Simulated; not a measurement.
The gradient vanishes at this geometry of Sn2H4 (point group D2h).

```xyz
6

Sn     0.0000     0.0000    -1.2849
Sn     0.0000     0.0000     1.2849
H      1.0205    -1.0216    -2.1932
H     -1.0205     1.0216    -2.1932
H     -1.0216     1.0205     2.1932
H      1.0216    -1.0205     2.1932
```
Charge 0, spin multiplicity 1.

**Question.** Minimum or saddle, according to PBE/def2-TZVP with def2 ECPs, restricted?

**Answer.** First-order saddle, 473i cm⁻¹. Harmonic wavenumbers (cm⁻¹): 473i, 232, 264, 375, 396, 417, 586, 680, 1885, 1891, 1911, 1918. The lowest imaginary mode moves mainly H4, H3, H6, H5. Stepping along it and relaxing lowers the energy by 11.2 kcal/mol: the network is kept, and the end is three-dimensional, 5 bonds (2 Sn with 3 neighbours), SMILES [SnH2]=[SnH2] (that point against this one: Sn–Sn 2.71 against 2.57 Å; sorted bond angles differing by up to 13°; H–Sn–Sn–H torsions 63/180° against 0/180°), and the point group is then C2h (minimum). Another start of this set ends 7.43 kcal/mol lower than the final point (three-dimensional, 7 bonds (2 H with 2 neighbours, 2 Sn with 4 neighbours); C2v). Spin–orbit coupling is left out, which matters for heavy atoms.
